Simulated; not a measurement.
Initial-state core-level shifts of neutral thorium when its valence configuration changes from [Rn] 6d2 7s2. All-electron calculation, scalar-relativistic Kohn-Sham, PBE, spin-unpolarised, spherical densities, finite nucleus; Fermi nuclear charge, rms radius 5.7848 fm. Program: a radial shooting solver on a logarithmic mesh with Libxc functionals. Shifts are changes of the shell-averaged eigenvalues in eV (positive: less bound); the change of the density at the nucleus, which sets a Mossbauer isomer shift, is in e/bohr^3, on a base of 5.728e+06.

| valence | 2p | 4p | 5p | 5d | density at nucleus |
|---|---|---|---|---|---|
| 5f1 6d2 7s1 | +4.887 | +5.148 | +4.992 | +4.748 | -223.8 |
| 6d2 7s1.5 7p0.5 | -0.682 | -0.685 | -0.683 | -0.680 | -60.5 |
| 6d2 7s1 7p1 | -1.334 | -1.340 | -1.335 | -1.329 | -125.6 |
| 5f1 6d1 7s1 7p1 | +2.815 | +3.094 | +2.936 | +2.676 | -206.6 |
| 5f0.5 6d2 7s1.5 | +2.655 | +2.793 | +2.698 | +2.563 | -121.2 |
| 5f1.5 6d1 7s1.5 | +5.994 | +6.373 | +6.176 | +5.833 | -192.2 |
| 6d4 | +1.977 | +1.950 | +1.941 | +1.958 | -280.5 |
| 7s2 7p2 | -5.349 | -5.303 | -5.244 | -5.238 | +92.6 |
| 6d3 7s1 | +1.082 | +1.067 | +1.060 | +1.068 | -149.1 |

Time and hardware: 10 timed runs behind this needed 0.17 to 0.37 s of wall time each (median 0.18 s), on one thread (processor not recorded).
